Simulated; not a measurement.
Results of a calculation; reference values are marked as such.
Species: neutral roentgenium. Configuration: [Hg] 5f14 6p4 6d10 7s1 7d2 (a chosen configuration; the ground configuration is not known). Code: a radial shooting solver on a logarithmic mesh with Libxc functionals. Model: scalar-relativistic Kohn-Sham, PBE, spin-unpolarised, spherical densities, finite nucleus; Fermi nuclear charge, rms radius 6.05 fm (estimated from 0.836 A^(1/3) + 0.57 fm).

Radial electron density D(r) = 4 pi r^2 rho(r):

r (bohr),D(r) (e/bohr)
0.0004509,27.63
0.0006361,40.49
0.0008972,57.91
0.001266,80.42
0.001785,107.5
0.002518,136.4
0.003552,161.4
0.005051,174.3
0.007124,168.6
0.01005,151.4
0.01418,148.8
0.02,184.0
0.02821,228.2
0.03979,216.0
0.05612,183.3
0.07917,220.1
0.1117,209.3
0.1575,156.2
0.2222,178.9
0.3159,103.0
0.4457,72.48
0.6286,62.58
0.8867,30.94
1.251,16.95
1.764,8.237
2.489,2.481
3.511,0.4721
4.952,0.3072
6.985,0.3128
9.853,0.1344
13.9,0.01950
19.61,0.0007807

D(r) has 6 maxima, at r = 0.00538, 0.0315, 0.0914, 0.215, 0.502, 6.05 bohr, and minima at 0.0125, 0.0561, 0.156, 0.411, 4.43 bohr, inside which lie 1.78, 10.53, 30.22, 62.72, 109.25 electrons.

The calculation behind this took 0.28 s on one thread (processor not recorded).
